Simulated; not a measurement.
C$_{3}$H$_{9}$B, closed shell: at a first-order saddle point.

The input file, in.yaml:

```yaml
crystal:
  periodic: [false, false, false]
  atoms:
    - {symbol: B, position_ang: [-0.261489, 1.032257, 0.334904]}
    - {symbol: C, position_ang: [0.580096, -0.494753, 0.095817]}
    - {symbol: C, position_ang: [-0.245181, -1.735956, 0.372842]}
    - {symbol: C, position_ang: [-0.021930, 2.056493, -0.646750]}
    - {symbol: H, position_ang: [-0.235041, 0.317420, -0.708902]}
    - {symbol: H, position_ang: [-1.043308, 0.953978, 1.228695]}
    - {symbol: H, position_ang: [1.211408, -0.610850, -0.792704]}
    - {symbol: H, position_ang: [1.278577, -0.291439, 0.913079]}
    - {symbol: H, position_ang: [0.394450, -2.613603, 0.487229]}
    - {symbol: H, position_ang: [-0.827359, -1.618598, 1.288146]}
    - {symbol: H, position_ang: [-0.947854, -1.939198, -0.439156]}
    - {symbol: H, position_ang: [0.669860, 1.938515, -1.478219]}
    - {symbol: H, position_ang: [-0.552128, 3.005636, -0.654980]}
basis:
  gaussian: {orbitals: def2-TZVPP}
hamiltonian: {xc: {name: CAM-B3LYP}, dispersion: d4}
```

Run by:

```bash
dft run in.yaml --threads 4 --pin off --events-out ev --progress --plain --max-ram 9574MiB
```

Output of the program:

```
Functional definition: CAM-B3LYP
  name "CAM-B3LYP"
  cite "Yanai, Tew & Handy, Chem. Phys. Lett. 393, 51 (2004) doi:10.1016/j.cplett.2004.06.011"
  cite "Iikura, Tsuneda, Yanai & Hirao, J. Chem. Phys. 115, 3540 (2001) doi:10.1063/1.1383587"
  cite "Becke, Phys. Rev. A 38, 3098 (1988) doi:10.1103/PhysRevA.38.3098"
  cite "Lee, Yang & Parr, Phys. Rev. B 37, 785 (1988) doi:10.1103/PhysRevB.37.785"
  cite "Vosko, Wilk & Nusair, Can. J. Phys. 58, 1200 (1980) doi:10.1139/p80-159"
  parameter alpha = 0.19
  parameter beta = 0.46
  parameter omega = 0.33/bohr
  parameter ac = 0.81
  # Exact exchange under (alpha + beta erf(omega r))/r, Becke's under what is left of 1/r.
  exchange = (1 - alpha - beta)*b88_x + beta*b88_x_sr(omega) + alpha*exact_x + beta*exact_x_lr(omega)
  correlation = (1 - ac)*vwn5_c + ac*lyp_c
1240 factors; their error is unknown
357 factors; integrals over basis functions are off by at most 1.2e-5 eV
mean field evaluation 1: about -3922.5758 eV, gradient 5.8e1 eV
mean field evaluation 2: about -3924.1522 eV, gradient 5.1e1 eV
mean field evaluation 4: about -3930.4351 eV, gradient 3.3e0 eV
mean field evaluation 8: about -3930.4604 eV, gradient 1.6e-1 eV
mean field evaluation 16: about -3930.4392 eV, gradient 2.6e-4 eV
mean field -3930.43924652 eV, -144.4409781620 hartree, gradient 6.2e-5 eV, S^2 0.000000; 0 other end points of the search recorded, 0 dependent functions left out
reference -3930.43938655 eV, -144.4409833083 hartree; 16, 16 occupied and 234, 234 virtual orbitals, 1240 factors
Total energy: -3930.60585032 eV, -144.4471007390 hartree
```

The lines “mean field evaluation” count trial sets of orbitals through the whole run, from several starts and some on an approximate energy, so they need not fall steadily or lie above the final value.

The run took about 5.5 s on 4 CPU threads of an Intel Xeon (shared host).
